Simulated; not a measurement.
Geometry optimisation, RKS BHLYP-D4/STO-3G.

input.yaml

```yaml
crystal:
  periodic: [false, false, false]
  atoms:
    - { symbol: C, position_ang: [0.4116, 1.8551, 1.0504] }
    - { symbol: B, position_ang: [-0.049, 0.4144, 1.431] }
    - { symbol: Cl, position_ang: [-0.3659, -0.0312, 3.1825] }
    - { symbol: Si, position_ang: [-0.17, -0.9227, 0.0488] }
    - { symbol: C, position_ang: [1.3755, -1.1454, -0.8739] }
    - { symbol: C, position_ang: [-1.5709, -0.3893, -1.151] }
    - { symbol: H, position_ang: [-0.3734, 2.3277, 0.3591] }
    - { symbol: H, position_ang: [1.3874, 1.9071, 0.5228] }
    - { symbol: H, position_ang: [0.433, 2.5463, 1.9921] }
    - { symbol: H, position_ang: [-0.6218, -2.211, 0.6932] }
    - { symbol: H, position_ang: [1.2513, -1.9169, -1.6168] }
    - { symbol: H, position_ang: [1.675, -0.1681, -1.3144] }
    - { symbol: H, position_ang: [2.1148, -1.4168, -0.1558] }
    - { symbol: H, position_ang: [-2.5556, -0.263, -0.5904] }
    - { symbol: H, position_ang: [-1.2811, 0.5394, -1.6198] }
    - { symbol: H, position_ang: [-1.6837, -1.1481, -1.9136] }
basis:
  gaussian: { orbitals: STO-3G }
hamiltonian:
  xc: { name: BHLYP }
  dispersion: d4
relax:
  f_tol: 0.02
  max_steps: 40
scf:
  lower_state_search: "off"
```

Run as:

```bash
$ dft run input.yaml --threads 1 --pin off --max-ram 2048MiB --backend cpu --events-out ev --progress --plain --runs-dir out
```

Q: Where does it end, and by what steps?

A: The run converged. Limits of this set-up: minimal basis. After 6 steps the energy has fallen by 0.621 eV; H7 moved furthest, 0.19 Å.

```json
{"step": "0", "energy less start (eV)": "0.0000", "largest force component (eV/Å)": "3.584", "accepted": "yes"}
{"step": "1", "energy less start (eV)": "-0.5456", "largest force component (eV/Å)": "0.921", "accepted": "yes"}
{"step": "2", "energy less start (eV)": "-0.5976", "largest force component (eV/Å)": "0.722", "accepted": "yes"}
{"step": "3", "energy less start (eV)": "-0.6120", "largest force component (eV/Å)": "0.320", "accepted": "yes"}
{"step": "4", "energy less start (eV)": "-0.5935", "largest force component (eV/Å)": "0.399", "accepted": "no"}
{"step": "5", "energy less start (eV)": "-0.6211", "largest force component (eV/Å)": "0.033", "accepted": "yes"}
{"step": "6", "energy less start (eV)": "-0.6215", "largest force component (eV/Å)": "0.018", "accepted": "yes"}
```

```xyz
16
Properties=species:S:1:pos:R:3
C 0.344 1.922 1.098
B -0.020 0.437 1.447
Cl -0.251 0.021 3.171
Si -0.243 -0.950 0.060
C 1.378 -1.185 -0.838
C -1.551 -0.395 -1.153
H -0.471 2.365 0.518
H 1.227 1.955 0.455
H 0.524 2.554 1.968
H -0.641 -2.201 0.635
H 1.279 -1.916 -1.638
H 1.723 -0.254 -1.284
H 2.158 -1.538 -0.166
H -2.512 -0.253 -0.664
H -1.278 0.547 -1.625
H -1.689 -1.131 -1.942
```

Whether the end is a true minimum wasn't checked by a vibrational analysis.

Time of the run: 15 s on 1 thread of Intel(R) Xeon(R) 6975P-C (Granite Rapids) (shared host), peak memory 0.16 GiB.
